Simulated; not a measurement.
Species: Po III. Configuration: [Xe] 4f14 5d10 6s1 6p3 (not the ground configuration). All-electron calculation, scalar-relativistic Kohn-Sham, PBE, spin-polarised, spherical densities, finite nucleus; open shells are filled with parallel spins first (spin-orbit coupling, left out, can overturn this in heavy ions); Fermi nuclear charge, rms radius 5.5628 fm. Program: a radial shooting solver on a logarithmic mesh with Libxc functionals.

Radial electron density D(r) = 4 pi r^2 rho(r):

```
   r/bohr * D(r) (the largest magnitude, 157, reaches the edge; | marks zero)
  0.00268 |                *
 0.003632 |                       *
 0.004883 |                              *
 0.006617 |                                    *
 0.008968 |                                        *
  0.01206 |                                        *
  0.01634 |                                     *
  0.02197 |                                    *
  0.02978 |                                           *
  0.04035 |                                                     *
  0.05425 |                                                      *
  0.07353 |                                             *
  0.09965 |                                             *
    0.134 |                                                    *
   0.1816 |                                        *
   0.2441 |                             *
   0.3309 |                                   *
   0.4484 |                          *
   0.6029 |            *
    0.817 |         *
    1.098 |      *
    1.489 |  *
    2.018 |*
    2.713 |*
    3.676 *
    4.982 *
    6.699 *
```

D(r) has 4 maxima, at r = 0.0101, 0.0481, 0.133, 0.339 bohr, and minima at 0.0200, 0.0856, 0.240 bohr, inside which lie 1.88, 10.99, 29.99 electrons.

Cost: the calculation behind this took 0.38 s (wall time) on one thread (processor not recorded).
